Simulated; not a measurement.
Program: an electronic-structure code. Geometries: PBE0-D4/def2-TZVP. ΔE: electronic, gas phase. CBS: MP2 limit from def2 TZ/QZ plus the TZ coupled-cluster correction, frozen cores. This one scheme is used for every species. Functionals use def2-TZVPP. B3LYP here is the variant with VWN-RPA as its local correlation; programs differ in this. HSE06 is defined as in plane-wave codes. For Br outer-core shells are correlated without core-valence functions, which leaves a few kJ/mol of doubt a bond. Scalar relativity is left out up to krypton. Each species was taken in one conformer, which may not be the lowest.

Reaction (ligand exchange at the Si–C bond): `S=C[SiH2]Br` + `C=N` → `C=N[SiH2]Br` + `C=S`

```tsv
level	ΔE (kJ/mol)	difference from CCSD(T)/CBS
B3LYP-D4	-39.1	-2.4
r2SCAN0-D4	-39.1	-2.4
HSE06-D4	-34.2	2.5
BHLYP-D4	-43.4	-6.7
ωB97M-V	-38.9	-2.2
PBE-QIDH	-38.1	-1.4
revPBE	-30.6	6.1
PBE0	-35.0	1.7
B3LYP	-40.4	-3.7
BHLYP	-45.4	-8.7
RPA@PBE/def2-TZVPP	-36.5	0.2
CCSD/def2-SVP	-31.9	4.8
CCSD(T)/def2-TZVPP	-36.8	-0.1
MP2/def2-QZVPP	-38.8	-2.1
SCS-MP2/def2-QZVPP	-39.8	-3.1
MP2/CBS(def2)	-38.5	-1.8
CCSD(T)/CBS	-36.7	0
```

(1) What do rigid-rotor, harmonic-oscillator terms from PBE0-D4/def2-TZVP frequencies (298.15 K, 1 bar) make of the CCSD(T)/CBS value? (Best estimate.)

Largest T1 diagnostic among the species: 0.016.

Results:

(1) The program gave: ΔZPE = -1.7 kJ/mol, ΔH = -39.2 kJ/mol, ΔS = -16 J/(mol·K), ΔG = -34.4 kJ/mol. Modes under 50 cm⁻¹ make the entropy rough.

From BLYP to BHLYP (50 % exact exchange), in def2-TZVPP and without D4, ΔE moves by −7.9 kJ/mol. Leaving LDA and LC-ωPBE aside and taking each functional with its dispersion term where it has one, the values, not all of them listed here, spread over 13.0 kJ/mol, from BHLYP-D4 to PBE-D4.

CCSD(T)/CBS has its own doubt, a few kJ/mol and more with outer-core shells, so smaller differences from it don't rank the levels.

Wall-clock times of runs on species here (4 to 8 atoms): PBE0-D4/def2-TZVPP single point (4 runs), 0.6 to 5.5 s each; LC-wPBE/def2-TZVPP single point (3 runs), 0.75 to 4.5 s each; PBE0-D4/def2-TZVP relaxation (4 runs), 3.9 to 42 s each; PBE0-D4/def2-TZVP vibrational analysis (4 runs), 11 s to 3 min each. They ran on 2 to 4 threads of Arm Neoverse V1 or Arm Neoverse V2 (where recorded). Some hosts were shared, so the times are rough. The program was a development build.
